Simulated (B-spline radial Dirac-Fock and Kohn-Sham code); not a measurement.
**Ionisation of each subshell: Th⁶⁰⁺**

System: the Th⁶⁰⁺ ion, configuration 1s2 2s2 2p6 3s2 3p6 3d10 4s2; nuclear rms radius 5.7848 fm (A = 232).

Input file task.json (cfg lists n, l and occupation; rrms is the nuclear radius in fm):

```json
{"items": [{
  "Z": 90,
  "q": 60,
  "cfg": [[1, 0, 2], [2, 0, 2], [2, 1, 6], [3, 0, 2], [3, 1, 6], [3, 2, 10], [4, 0, 2]],
  "A": 232,
  "rrms": 5.7848,
  "do": ["binding"]
}]}
```

Launch: `python xray_run.py task.json out`

Model: Dirac-Fock energy differences between relaxed states, corrected for Breit and QED terms. Program: a radial finite-basis atomic code. Correlation energy is missing from these numbers. Energies are counted from the vacuum level.

All terms are in eV, carry their sign (relaxation lowers the binding energy) and add up to the binding energy; ⟨r⟩ is the mean radius of the orbital in the initial state.

```csv
subshell,−ε (Koopmans),relaxation,Gaunt,retardation,QED,binding energy,⟨r⟩ (bohr)
1s,114102.6,-58.58,-489.38,46.21,-237.01,113363.9,0.014
2s,24229.0,-21.23,-60.26,4.72,-38.88,24113.3,0.058
2p1/2,23464.7,-26.11,-100.92,9.77,-2.73,23344.7,0.047
2p3/2,20010.1,-21.27,-65.23,15.20,-5.03,19933.8,0.057
3s,8642.1,-3.61,-13.72,1.23,-9.56,8616.4,0.149
3p1/2,8303.1,-4.48,-22.17,1.95,-1.00,8277.4,0.140
3p3/2,7466.9,-3.38,-14.29,3.46,-1.47,7451.2,0.156
3d3/2,6955.7,-4.94,-10.73,1.16,0.59,?,0.135
3d5/2,6783.0,-4.43,-7.91,1.26,0.16,6772.0,0.140
4s,4238.3,-0.33,-4.91,0.55,-3.27,4230.3,0.295
```

**Question.** Which binding energy belongs in the row of 3d3/2?

**Answer.** 6941.8 eV, the sum of the terms in that row (to rounding).

For the deepest level, K (1s), the Breit terms make up -0.391 % of the binding energy, QED -0.209 % and orbital relaxation -0.052 %.

Going to the tabulated ground configuration of the next ion removes an electron from N1 (4s), computed at 4230.3 eV. NIST lists 4230 ± 10 eV as the ionisation energy of this species (theoretical), -0.34 eV from the computed value, within the stated uncertainty.
